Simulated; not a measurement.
Reactions of CH9GaGeOSi, SMILES `O[SiH]([GeH3])[CH2][GaH2]`.

Calculated with an electronic-structure code (gas phase, PBE0-D4/def2-TZVP geometries, no zero-point term in ΔE). CCSD(T)/CBS adds triple-zeta CCSD(T) − MP2 to the extrapolated MP2 energy (def2 sets, frozen cores). This one scheme is used for every species. For Ga, Ge outer-core shells are correlated without core-valence functions, which leaves a few kJ/mol of doubt a bond. Scalar relativity is left out up to krypton. One conformer a species, not always the lowest. Close contacts that the SMILES don't draw, and that count in the energies: Ga···O 2.24 Å in `O[SiH]([GeH3])[CH2][GaH2]`; Ga···O 2.24 Å in `O[SiH2][CH2][GaH2]`; Ga···S 2.62 Å in `S[CH2][GaH2]`.

**Question.** Order these by ΔE at CCSD(T)/CBS, lowest first. (An estimate is asked.)
A. `O[SiH]([GeH3])[CH2][GaH2]` + `C[SiH2]O` → `C[SiH2][O][GeH3]` + `O[SiH2][CH2][GaH2]`
B. `O[SiH]([GeH3])[CH2][GaH2]` + `N[SiH2][SiH3]` → `[SiH3][SiH2][NH][GeH3]` + `O[SiH2][CH2][GaH2]`
C. `O[SiH]([GeH3])[CH2][GaH2]` + `[SiH3][SiH3]` → `O[SiH2][GeH3]` + `[SiH3][SiH2][CH2][GaH2]`
D. `O[SiH]([GeH3])[CH2][GaH2]` + H₂S → `S[CH2][GaH2]` + `O[SiH2][GeH3]`
E. `O[SiH]([GeH3])[CH2][GaH2]` + CH₃OH → `CO[CH2][GaH2]` + `O[SiH2][GeH3]`
F. `O[SiH]([GeH3])[CH2][GaH2]` + `CC#CS` → `CC#C[S][GeH3]` + `O[SiH2][CH2][GaH2]`

**Answer.** F (-35.8 kJ/mol), A (-23.2 kJ/mol), B (+3.4 kJ/mol), C (+36.3 kJ/mol), D (+89.0 kJ/mol), E (+147.5 kJ/mol).

Largest T1 diagnostic: 0.013, for `S[CH2][GaH2]`.

Wall-clock times of runs on species here (3 to 14 atoms): PBE0-D4/def2-TZVP relaxation (15 runs), 0.6 to 50 s each on 2 to 4 threads, plus one NVIDIA H100 GPU for 2 of the runs; PBE0-D4/def2-TZVP vibrational analysis (12 runs), 2.9 s to 3.3 min each on 2 to 4 threads, plus one NVIDIA H100 GPU for 2 of the runs. They ran on various AMD EPYC and Arm Neoverse processors (where recorded). Some hosts and some GPUs were shared, and the program was a development build.
